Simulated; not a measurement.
The titanium ion Ti7+, configuration [He] 2s1 2p6 3s2 3p4 (not the ground configuration). All-electron calculation, scalar-relativistic Kohn-Sham, r2SCAN, spin-polarised, spherical densities, finite nucleus; open shells are filled with parallel spins first; meta-GGA in the generalised Kohn-Sham scheme; Fermi nuclear charge, rms radius 3.5921 fm. Program: a radial shooting solver on a logarithmic mesh with Libxc functionals.

X-ray form factor f0, the Fourier transform of the density (f0(0) = 15):

sin(theta)/lambda (1/angstrom),f0 (electrons)
0.05,14.884
0.1,14.545
0.15,14.011
0.2,13.326
0.25,12.538
0.3,11.700
0.4,10.051
0.5,8.641
0.6,7.564
0.8,6.221
1,5.390
1.25,4.479
1.5,3.617
2,2.336

The run behind this took 0.12 s (wall time) on one thread (processor not recorded).
